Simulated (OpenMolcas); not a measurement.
Ta3+ (d2) in a complex was computed by SS-CASPT2, IPEA 0.25 Eh, imaginary shift 0.1 Eh with the d shell active (OpenMolcas, ANO-RCC-VDZP on the metal). Its lowest spin-free states, and all those of the highest spin:

```json
{"2S+1": "3", "Degeneracy": "3", "E (cm-1)": "0"}
{"2S+1": "1", "Degeneracy": "3", "E (cm-1)": "4720"}
{"2S+1": "1", "Degeneracy": "2", "E (cm-1)": "5450"}
{"2S+1": "1", "Degeneracy": "1", "E (cm-1)": "12340"}
{"2S+1": "3", "Degeneracy": "3", "E (cm-1)": "45970"}
{"2S+1": "1", "Degeneracy": "3", "E (cm-1)": "50910"}
{"2S+1": "3", "Degeneracy": "3", "E (cm-1)": "51140"}
{"2S+1": "1", "Degeneracy": "3", "E (cm-1)": "53250"}
{"2S+1": "3", "Degeneracy": "1", "E (cm-1)": "92820"}
{"2S+1": "1", "Degeneracy": "2", "E (cm-1)": "99270"}
{"2S+1": "1", "Degeneracy": "1", "E (cm-1)": "106390"}
```

Q: Is the site octahedral, tetrahedral or cube-like, axial, or of lower symmetry?

A: The states with 2S+1 = 3 have orbital degeneracies 3, 3, 3, 1. Threefold states need a cubic site. For d2 at this spin an octahedron puts the threefold T1 below the threefold T2 and a tetrahedron or cube puts the single A2 below the threefold T2, so the site is octahedral. The run had Ta3+ with 6 ligands (cyanide (C-bound)) in octahedral coordination (Oh) at 2.23 Å. A charge of +0.5 e stands 2.4 Å behind each ligand. Ligand basis ANO-RCC-VDZP.

Roots that are degenerate in the reference are averaged as groups; the widest CASPT2 spread within a group is 370 cm-1 (the 3-fold group of multiplicity 1 near 53300 cm-1 above the lowest state of its run). Shifts and gaps below about the spread of the groups concerned are not significant. Over all roots computed the reference weight is 0.55 to 0.56; a low but even weight reflects the number of correlated electrons. An orbital triplet at a regular site is open to Jahn-Teller coupling, which can distort the site and quench the lowest spin-orbit gaps and is left out. The least metal-like active orbital is 71 % on the metal (Löwdin) and no ligand orbital is active, so the numbers are rough. Ligand-to-metal charge-transfer states are missing. With cyanide B can be far above the real value. With no ligand orbital active B as a rule stays too high, so bands that hang on it stand too high and its fall with covalency is understated. With one d shell and no ligand orbital active, 10Dq can be off by a tenth or more. No π* orbital is active, which lowers the field, and the bond length is a model value, so 10Dq can be off either way by tens of per cent, and charge-transfer states below the high d-d states are missing. The distance lies 6 % over the 2.1 Å that this model takes as the normal distance (a Shannon-type radius plus a fixed donor radius); by an R⁻⁵ law this alone changes a d-shell field by about -26 %. No measured value stands beside these numbers; the geometry was imposed, not optimised, and the real ion may take another.

The OpenMolcas run behind this (13 atoms in its input) took 3.2 min of wall time on one thread of AMD EPYC 9R45 (Zen 5). The command was `OMP_NUM_THREADS=1 MOLCAS_MEM=2457 MOLCAS_PROJECT=a pymolcas a.inp > a.log`. The host was shared, so the time is rough.
